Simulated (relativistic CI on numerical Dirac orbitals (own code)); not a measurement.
**Bk³⁺: 5f valence photoemission**

Computed with this model: Dirac-Coulomb-Breit CI, separate exchange-only KLI orbitals for each configuration, model QED (radiative potential, 1s self-energy scaled to tabulated hydrogen-like ionisation energies), valence Slater integrals scaled by 0.8, multiplet model of photoemission in the sudden approximation; configurations [Rn] 5f8 → [Rn] 5f7; 300 K; Lorentzian 0.14 eV and Gaussian 0.3 eV FWHM. Energies are those of the free ion, without screening or charge transfer. The energies are binding energies and can lie tens of eV above those of solids. S is read from ⟨S²⟩ = S(S + 1).

Field parameters in Wybourne normalisation. The field is a parameter set, without covalency.

free ion: ground-state S = 2.72, centroid 37.36 eV. Peaks (eV, height): 34.1 (63), 36.3 (27), 37.5 (100), 38.5 (49), 39.0 (47), 39.5 (24), 40.1 (11).

D3h, B20 = 2130, B40 = -1880, B60 = -620, B66 = 900 cm⁻¹: ground-state S = 2.73, centroid 37.37 eV. Peaks (eV, height): 34.2 (55), 36.4 (25), 37.5 (100), 38.6 (43), 39.1 (38), 39.6 (16), 40.2 (9).

Strongest unbroadened transitions for D3h, B20 = 2130, B40 = -1880, B60 = -620, B66 = 900 cm⁻¹:

```
Energy (eV)  Relative strength
      34.18              100.0
      34.19               14.5
      36.35               29.1
      36.44               19.9
      36.91               16.2
      37.19               11.4
      37.46               48.6
      37.47               83.8
      37.65               11.6
      37.68               13.4
      37.71               23.6
      37.74               10.7
      37.76               13.9
      38.55               18.9
      38.56               15.5
      38.57               26.8
      39.11               24.0
      39.12               18.8
```
